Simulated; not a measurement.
Relaxed structures of CH$_{4}$B$_{2}$O, closed shell (PBE0-D4/def2-TZVP; forces vanish, vibrations not checked; lower isomers may exist, and structures with a doubtful reference or unclear bonds are left out; Å). Program: an electronic-structure code. Basis: def2-TZVPP. Cores are frozen in the correlated methods.

(1) Rank them by CCSD(T) energy, lowest first, and give each one's height above the lowest. Links in brackets join atoms within 1.22 times the sum of their covalent radii (1.1 for two metals). (To be estimated.)
A.
CH₄B₂O ([BH][C][BH][OH2])
```
8
angstrom
C -0.0268 -0.6542 0.7021
B -0.9072 0.2525 0.0720
B 0.9224 -1.4660 1.2018
O -0.0674 1.2471 -0.8763
H 0.8045 0.8011 -0.8484
H -0.3791 1.3636 -1.7856
H -2.0553 0.5506 -0.0218
H 1.7363 -2.1883 1.6472
```
B.
CH₄B₂O ([CH3][B]1[BH][O]1)
```
8
angstrom
C -0.4086 0.9321 -0.7699
B 0.0076 -0.2303 0.1540
B 0.3366 -1.5051 1.0123
O 1.0460 -0.3242 1.0739
H -0.0688 1.9025 -0.3998
H 0.0589 0.7706 -1.7489
H -1.4854 0.9614 -0.9437
H 0.5138 -2.5071 1.6220
```
C.
CH₄B₂O ([CH2][B][BH][OH])
```
8
angstrom
C -0.3253 0.9092 -1.1464
B 0.2024 0.1379 -0.1229
B 0.7722 -0.8817 1.0429
O 1.5611 -0.4354 2.0511
H -0.1478 1.9772 -1.2346
H -0.9527 0.4867 -1.9268
H 1.8239 -1.1286 2.6615
H 0.4719 -2.0487 0.9843
```
D.
CH₄B₂O ([BH2][O][B][CH2])
```
8
angstrom
C -0.0445 1.1550 -0.9399
B 0.0985 0.0874 -0.0683
B 0.3461 -1.9358 1.6051
O 0.2343 -0.9076 0.7415
H -0.8565 1.8654 -0.8444
H 0.6494 1.3251 -1.7540
H -0.4757 -2.0354 2.4656
H 1.2611 -2.6891 1.4606
```

No T1 diagnostic of these runs exceeds 0.017. The restricted Hartree–Fock reference is unstable towards an unrestricted one at one or more of these structures.

Answers

(1) The calculation gives: B (0.0 kJ/mol), D (45.8 kJ/mol), C (119.8 kJ/mol), A (290.7 kJ/mol). Heights count from the lowest.

For scale, one of the runs: CCSD(T)/def2-TZVPP, 180 basis functions, launched by `dft run in.yaml --threads 2 --pin off --events-out ev --progress --plain --max-ram 4352MiB`. Hardware: 2 CPU threads of an Intel Xeon Platinum 8488C, shared host. Wall time 23 s; peak host memory 1.8 GiB.
